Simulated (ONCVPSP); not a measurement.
No: ONCV pseudisation with BLYP, non-relativistic reference atom.

| Quantity | Value |
| --- | --- |
| Element | No (Z = 102) |
| Generator | ONCVPSP 4.0.1 |
| Type | optimised norm-conserving Vanderbilt (ONCV) |
| Functional | BLYP |
| Relativity | non-relativistic |
| Frozen core | [Xe] 4f14 5d10 |
| Valence charge | 24 |
| Reference configuration | 5f14 6s2 6p6 6d1 7s1 |
| Partial waves | 6s+7s: rc 2.70 bohr, ncon 4, nbas 7, qcut 5.4 1/bohr, 2 projectors; 6p: rc 1.85 bohr, ncon 4, nbas 8, qcut 3.6 1/bohr, 2 projectors, debl 1.8 Ha; 6d: rc 4.00 bohr, ncon 5, nbas 10, qcut 4.7 1/bohr, 2 projectors, debl 2.7 Ha; 5f: rc 1.10 bohr, ncon 4, nbas 8, qcut 15.8 1/bohr, local |
| Local potential | the f channel |
| Core correction | Teter function, fcfact 4, rcfact 1.75 |

Q: Does the generator finish with these settings?

A: Yes, a potential is produced and its reference levels are reproduced.

Q: Estimate the cutoffs (Ha) at which the residual kinetic energy of the hardest occupied pseudo-wave falls to 1 and 0.1 mHa per electron.

A: 94 Ha and 106 Ha.

Q: What does a ghost test show?

A: Ghosts flagged at negative energy: s at -489.8 eV, p at -190.5 eV, d at -230.5 eV; GHOST(+) flagged for s at 50.5 eV. A true bound ghost makes a file unfit for plane-wave use.

Q: Which valence shell sets the plane-wave cutoff?

A: 5f: 94 Ha for 1 mHa per electron, against 47 Ha for 6p.

Its largest configuration-test error is +1.2 meV (5f14 6s2 6p6 6d0 7s1). 2 of 4 tests not solved or not reliable.

The ONCVPSP run behind this took 6.5 s of wall time on one thread (processor not recorded).
